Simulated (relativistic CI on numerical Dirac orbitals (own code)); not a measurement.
Radial Dirac CI calculation of Pu LXII, with a wrong charge in the input.

Command:

```sh
python run_levels.py task.json out
```

Input:

```
atom Pu  Z=94  charge=60  electrons=34
nucleus A=244  rms_radius_fm=5.8948
hamiltonian dirac-coulomb  breit=on  qed=on  c_scale=1
orbitals kli  potential=per-configuration
slater_scale 1
correlation none
mixing on
grid step=0.0125 r_max=2.4
scf mixing=0.4 start=green max_iterations=90 tolerance=2e-08 node_fill=0.05
configurations
  [Ar] 3d10 4s2 4p3
  [Ar] 3d10 4s 4p4
  [Ar] 3d10 4s2 4p2 4d
  [Ar] 3d10 4p5
  [Ar] 3d10 4s2 4p 4d2
end
```

Output:

```
error: configuration [Ar] 3d10 4s2 4p3 has 33 electrons, the ion has 34
end: refused
```

Against the reference input this run has: charge 60. The reference run ends at -26471.432078 Ha with Breit and QED terms. The changed setting is bad on purpose; its numbers may not be properties of the ion. Besides, the iteration limit was 90 against 150.

Run time about 0.0011 s of CPU on one thread of Neoverse-N1 (shared host).
